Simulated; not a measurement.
`BSC(O)OC` + `CNCF` → `BN(C)CF` + `COC(O)S`  (ligand exchange at a B–S bond)

Calculated with an electronic-structure code (gas phase, PBE0-D4/def2-TZVP geometries, no zero-point term in ΔE). CBS: MP2 limit from def2 TZ/QZ plus the TZ coupled-cluster correction, frozen cores. DFT in def2-TZVPP. B3LYP here is the variant with VWN-RPA as its local correlation; programs differ in this. One conformer a species, not always the lowest.

Task: Is it downhill or uphill in electronic energy at CCSD(T)/CBS, and by how much? (Best estimate.)

Result: the program gave: Downhill: ΔE = -0.36 eV.

Task: What do these levels give: r2SCAN-D4, PBE0-D4, ωB97X-V, ωB97M-V, B2PLYP, B3LYP, HF/def2-TZVPP, CCSD/def2-TZVPP, CCSD(T)/def2-TZVPP, SCS-MP2/def2-QZVPP, HF/CBS(def2), MP2/CBS(def2)? (Best estimate.)

Result: The calculation gave: r2SCAN-D4 -0.25, PBE0-D4 -0.27, ωB97X-V -0.35, ωB97M-V -0.36, B2PLYP -0.35, B3LYP -0.33, HF/def2-TZVPP -0.43, CCSD/def2-TZVPP -0.41, CCSD(T)/def2-TZVPP -0.38, SCS-MP2/def2-QZVPP -0.39, HF/CBS(def2) -0.44, MP2/CBS(def2) -0.35 eV.

Largest T1 diagnostic among the species: 0.014.

In def2-TZVPP, CCSD(T) changes the Hartree–Fock value by +0.05 eV (the triples alone add +0.03 eV) and MP2 changes it by +0.06 eV. From PBE to PBE0 (25 % exact exchange), in def2-TZVPP and without D4, ΔE moves by −0.06 eV.

Wall times of runs on species here (10 to 13 atoms): PBE0-D4/def2-TZVPP single point (4 runs), 1.5 to 4 s each on 2 to 4 threads, plus one NVIDIA H100 GPU for one of the runs; PBE0-D4/def2-TZVP vibrational analysis, 1.8 min on 2 threads. They ran on various AMD EPYC, Arm Neoverse and Intel Xeon processors. The hosts and some GPUs were shared with other jobs. The program was a development build.
